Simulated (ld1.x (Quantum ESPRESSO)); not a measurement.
**caesium TM: all-electron and pseudo phase curves**

```json
{"Element": "caesium (Cs)", "Generator": "ld1.x (Quantum ESPRESSO) 7.5", "Type": "norm-conserving Troullier–Martins (Kleinman–Bylander form)", "Functional": "PBEsol", "Relativity": "scalar-relativistic", "Frozen core": "[Kr] 4d10 5s2", "Valence charge": "7", "Reference configuration": "5p6 5d0 6s0.75 6p0.25", "Partial waves": "5p (bound): rc 2.10 bohr; 5d (bound, empty): rc 4.20 bohr; 6s (bound): rc 3.10 bohr", "Local potential": "the s channel", "Core correction": "none"}
```

Occupied shells without a wave of their own: 6p. They enter only through the test configuration that unscreens the potential.

The phase is arctan(r·u′/u) with u = r·R(r), unwrapped; energies in Ry, scanned from -3 to 5 Ry. A pole is an energy at which the radial function vanishes at the test radius. The pseudo phase is shifted by a multiple of π to meet the all-electron one at the reference energy, and phase errors are pseudo minus all-electron; the curves can meet again beyond the range given. Levels narrower than the energy grid can be missing from the lists of poles. n/a: not evaluated, since a narrow level or a reset projector energy made the automatic matching unsafe.

```
channel  radius (bohr)  reference energy (Ry)  poles, all-electron     poles, pseudo  unbroken range about the reference energy with phases within 0.05 rad  phase error 1 Ry above the reference energy (rad)
      s           4.53                  -0.16           0.68, 3.82  0.20, 1.06, 4.36                                                                    n/a                                                n/a
      p           4.53                  -1.02    -0.99, 1.27, 4.57       -0.99, 1.79                                                             below -0.2                                             +0.110
      d           4.53                  -0.04           0.28, 2.44        0.29, 2.97                                                              below 0.8                                             +0.141
```

Phases in the d channel:

| E (Ry) | all-electron | pseudo |
| --- | --- | --- |
| -3.00 | 1.443 | 1.443 |
| -2.52 | 1.431 | 1.431 |
| -2.04 | 1.415 | 1.415 |
| -1.56 | 1.392 | 1.392 |
| -1.08 | 1.354 | 1.354 |
| -0.60 | 1.267 | 1.268 |
| -0.12 | 0.570 | 0.572 |
| 0.36 | -1.631 | -1.621 |
| 0.84 | -1.960 | -1.891 |
| 1.32 | -3.955 | -3.172 |
| 1.80 | -4.564 | -4.442 |
| 2.28 | -4.687 | -4.617 |
| 2.76 | -4.760 | -4.690 |
| 3.24 | -4.846 | -4.739 |
| 3.72 | -5.091 | -4.786 |
| 4.20 | -7.253 | -4.851 |
| 4.68 | -7.697 | -5.008 |

Run time: the calculation behind this took 4.7 s (wall time) on one thread (processor not recorded).
